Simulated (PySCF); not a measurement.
- geometry from GFN2-xTB
- NMR shieldings at PBE0/pcSseg-1/GIAO
- run in PySCF
- one computed conformer, isolated molecule, no relativistic terms, fast rotation and ring inversion assumed for equivalent nuclei

Shifts are taken against calculated references (same method and geometry level): $^{1}$H and $^{13}$C against TMS. Shifts are as computed. Against solution values, carbons near 30 ppm lie about +3 ppm off and those near 130 ppm about +5 ppm; carbons on Cl a further +6 ppm. Of 1211 compounds with measured shifts, 218 miss one by over three times the rms of a fit or turn the order of signals round; such compounds aren't used in these exercises. Carbons bonded to Cl come out too deshielded. OH and NH positions are gas-phase values without hydrogen bonding to other molecules.

**Question.** Order these molecules by the shift of their most deshielded carbon-bound hydrogen, lowest δ first.
A. [SiH3]N[C@@H]1C=C(Cl)C1
B. C=CC1=CC(=C)/C1=C/F
C. CCc1pcpc(Cl)p1

**Answer.** A (6.09 ppm, hydrogen on an alkene CH), B (6.96 ppm, hydrogen on an alkene CH), C (10.90 ppm, hydrogen on an aromatic CH).

**Question.** Order these molecules by the shift of their most shielded carbon, lowest δ first.
A. Cc1cc(F)c2c(c1)C2
B. CCc1pcpc(Cl)p1
C. [SiH3]N[C@@H]1C=C(Cl)C1
D. C=CC1=CC(=C)/C1=C/F

**Answer.** A (24.1 ppm, methyl carbon on an aromatic ring), B (31.9 ppm, methyl carbon), C (53.7 ppm, allylic sp3 CH2), D (100.7 ppm, terminal =CH2 carbon).

**Question.** How many $^{13}$C and $^{1}$H signals does each give (equivalence by symmetry and fast rotation, but not about amide C–N or C=N bonds)? `CCc1pcpc(Cl)p1`, `C=CC1=CC(=C)/C1=C/F`, `Cc1cc(F)c2c(c1)C2`, `[SiH3]N[C@@H]1C=C(Cl)C1`

**Answer.** CCc1pcpc(Cl)p1: 5 C, 3 H; C=CC1=CC(=C)/C1=C/F: 8 C, 7 H; Cc1cc(F)c2c(c1)C2: 8 C, 4 H; [SiH3]N[C@@H]1C=C(Cl)C1: 4 C, 6 H.

Timing: 4 timed runs behind this (PBE0/pcSseg-1 NMR shielding; inputs of 15 to 16 atoms) took 46 s to 2.6 min of wall time each, on one thread of Intel Xeon at 2.5 GHz (where recorded). Some hosts were shared with other jobs.
